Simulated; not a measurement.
All-electron atom: At in [Hg] 6p5.

All-electron calculation, scalar-relativistic Kohn-Sham, LDA (Slater exchange, Perdew-Zunger correlation), spin-unpolarised, spherical densities, finite nucleus; Fermi nuclear charge, rms radius 5.5391 fm. Program: a radial shooting solver on a logarithmic mesh with Libxc functionals.

Energy parts (hartree):
part                       energy
total                 -22848.0106
kinetic                26076.1908
electron-nucleus      -57242.3663
Hartree                 8717.3277
exchange-correlation    -399.1628

Orbitals (lengths in bohr, moments of r in powers of bohr; <r^-3> diverges for s and p1/2):
orbital	occ.	eigenvalue (hartree)	<1/r>	<r^-3>	<r^2>
1s	2	-3519.982	107.1	-	0.0003257
2s	2	-638.2584	25.19	-	0.004916
2p	6	-543.3174	21.85	34140	0.004238
3s	2	-155.7212	9.329	-	0.03156
3p	6	-128.7729	8.369	8029	0.03297
3d	10	-102.4308	7.832	952.2	0.02733
4s	2	-36.64397	4.039	-	0.1491
4p	6	-27.81183	3.611	2019	0.1716
4d	10	-17.95419	3.255	213.8	0.1906
4f	14	-7.16175	2.883	45.02	0.2072
5s	2	-6.85545	1.745	-	0.6952
5p	6	-4.29666	1.502	412.8	0.9008
5d	10	-1.46054	1.170	31.07	1.450
6s	2	-0.72164	0.6636	-	4.282
6p	5	-0.25196	0.4858	40.25	7.950
7s	0	-0.02664	0.1920	-	50.43

The highest occupied level is 6p at -6.856 eV. The density falls to 0.001 e/bohr^3 at r = 4.66 bohr.

The calculation behind this took 0.13 s on one thread (processor not recorded).
